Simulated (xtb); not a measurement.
selenium atom (Se), triplet.

xtb was given this input:
```
$ xtb mol.xyz --gfn 1 --chrg 0 --uhf 2 --json

# file mol.xyz
1

Se     0.00000000     0.00000000     0.00000000
```

Question: Predict the total energy from GFN1-xTB in xtb.

Answer: -3.2209 Eh
